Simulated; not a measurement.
La, 57 electrons, occupied as [Xe] 5d1 6s2. Calculated with a radial shooting solver on a logarithmic mesh with Libxc functionals: Dirac Kohn-Sham, LDA (Slater exchange, Perdew-Zunger correlation), spin-unpolarised, spherical densities, finite nucleus; open shells fill j = l - 1/2 first; Fermi nuclear charge, rms radius 4.855 fm.

Spin-orbit splittings of the eigenvalues, e(l+1/2) - e(l-1/2), with zeta = 2 splitting/(2l+1) and mean radii in bohr:

shell  occ.  splitting (eV)  zeta (eV)  <r> j=l-1/2  <r> j=l+1/2
2p        6           412.6      275.1      0.08994      0.09604
3p        6           80.37      53.58       0.2749       0.2870
3d       10           17.21      6.886       0.2579       0.2617
4p        6           17.23      11.49       0.6748       0.7022
4d       10           2.988      1.195       0.7626       0.7723
5p        6           2.560      1.707        1.749        1.832
5d        1          0.1884    0.07535        2.965        3.033
6p        0          0.1841     0.1227        5.707        5.986

Timing: the run behind this took 0.16 s on one thread (processor not recorded).
